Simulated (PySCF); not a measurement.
**ThO2(H2O)5 at several levels of theory**

Computed with PySCF 2.14.0 (density fitting, no spin-orbit coupling) at the geometry relaxed with BP86:

```xyz
18
ThO2(H2O)5 (singlet; a saddle point, relaxed within its symmetry)
Th    0.0000    0.0000    0.0000
O     0.0000    0.0000    1.9904
O     0.0000    0.0000   -1.9904
O     2.7128   -0.2177    0.0000
H     2.9939    0.3045    0.7776
H     2.9939    0.3045   -0.7776
O     1.0454    2.5128    0.0000
H     0.6355    2.9415    0.7776
H     0.6355    2.9415   -0.7776
O    -2.0667    1.7707    0.0000
H    -2.6011    1.5134    0.7776
H    -2.6011    1.5134   -0.7776
O    -2.3227   -1.4184    0.0000
H    -2.2431   -2.0061    0.7776
H    -2.2431   -2.0061   -0.7776
O     0.6312   -2.6473    0.0000
H     1.2148   -2.7533    0.7776
H     1.2148   -2.7533   -0.7776
```

```tsv
level	basis	state	HOMO (eV)	gap (eV)	charge on Th1 (e)	population of f-type functions on Th1 (core shells left out)	dipole about the centre of mass (D)	largest force component (eV/Å)
BP86	Th Stuttgart RSC 1997 with ECP60, O def2-SVP, H def2-SVP	singlet	-2.74	1.43	-0.36	1.65	0.00	0.01
CAM-B3LYP	the same	singlet	-5.41	5.15	-0.16	1.57	0.00	0.65
M06-L	the same	singlet	-2.52	1.64	0.27	1.49	0.01	0.67
PBE	the same	singlet	-2.65	1.23	-0.36	1.66	0.00	0.09
wB97X	the same	singlet	-6.43	7.08	-0.14	1.56	0.00	0.77
```

Charges are Mulliken's, which hang on the basis. The relaxation used the grid (50, 194), these runs (75, 302) or, all-electron (x2c bases, spin-free X2C Hamiltonian), (99, 590).

What does BP86 with Th Stuttgart RSC 1997 with ECP60, O def2-TZVP, H def2-TZVP give here?

state singlet, HOMO (eV) -2.86, gap (eV) 1.34, charge on Th1 (e) 0.78, population of f-type functions on Th1 (core shells left out) 1.33, dipole about the centre of mass (D) 0.00, largest force component (eV/Å) 0.29. Time: 73 s on 4 threads of Arm Neoverse V1, with other jobs on the host, from free ions and atoms.

In the first row's basis the gap widens with exact exchange: 1.2 to 1.6 eV for PBE, BP86, M06-L (none); 5.2 to 7.1 eV for CAM-B3LYP, wB97X (rising or full at long range).
